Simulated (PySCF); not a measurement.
Members of one family of related compounds. Computed with PySCF, TDDFT PBE0/def2-SVPD, vertical, gas phase, core orbitals frozen in the response. Geometries: GFN2-xTB; one conformer of each isolated species. Triplets are in the Tamm–Dancoff approximation. 'Strongest' means the level of largest summed f among the lowest 8 singlets; it needn't be the same kind of state in each.

Question: Rank by computed lowest singlet excitation energy, lowest first.
A. `O([SiH2]NC)CC(=O)O`
B. `O=C(O)CO[SiH2]O[SiH3]`
C. `C(O)(CO[SiH2]S[SiH3])=O`
D. `O=C(O)CO[SiH2]C=O`

Answer: D (3.27 eV), A (5.46 eV), C (5.71 eV), B (5.92 eV).

| SMILES | S1 (eV) | f (strongest) | gap (eV) | T1 (eV) | HOMO (eV) | S1 mainly |
| --- | --- | --- | --- | --- | --- | --- |
| O=C[SiH2]OCC(=O)O | 3.27 | 0.02 | 5.44 | 2.56 | -6.86 | H→L (97%) |
| CN[SiH2]OCC(=O)O | 5.46 | 0.02 | 6.44 | 5.41 | -6.65 | H→L (100%) |
| O=C(O)CO[SiH2]S[SiH3] | 5.71 | 0.01 | 6.71 | 5.48 | -7.09 | H→L (85%) |
| O=C(O)CO[SiH2]O[SiH3] | 5.92 | 0.03 | 8.20 | 5.36 | -8.32 | H→L+1 (59%) |

H and L stand for HOMO and LUMO.

- `O=C[SiH2]OCC(=O)O`: Löwdin shares by element: HOMO oxygen 47% or more, carbon 21% or more, silicon 11%, hydrogen 10% or more; LUMO carbon 40% or more, oxygen 32% or more, silicon 9%, hydrogen 6% or more.
- `CN[SiH2]OCC(=O)O`: Löwdin shares by element: HOMO nitrogen 57%, carbon 11% or more, silicon 11%, hydrogen 5% or more (atoms not listed hold the other 16%); LUMO carbon 48% or more, oxygen 42% or more.
- `O=C(O)CO[SiH2]S[SiH3]`: Löwdin shares by element: HOMO sulfur 69%, silicon 18%; LUMO carbon 47%, oxygen 41% or more.
- `O=C(O)CO[SiH2]O[SiH3]`: Löwdin shares by element: HOMO oxygen 70% or more, carbon 19%; LUMO silicon 22% or more, carbon 12% or more, oxygen 10% or more, hydrogen 8% or more (atoms not listed hold the other 48%).

Timing: 4 timed runs behind this (TDDFT PBE0/def2-SVPD; inputs of 14 to 17 atoms) needed 50 to 79 s of wall time each, on one thread of various Arm Neoverse processors. The hosts were shared, so the times are rough.
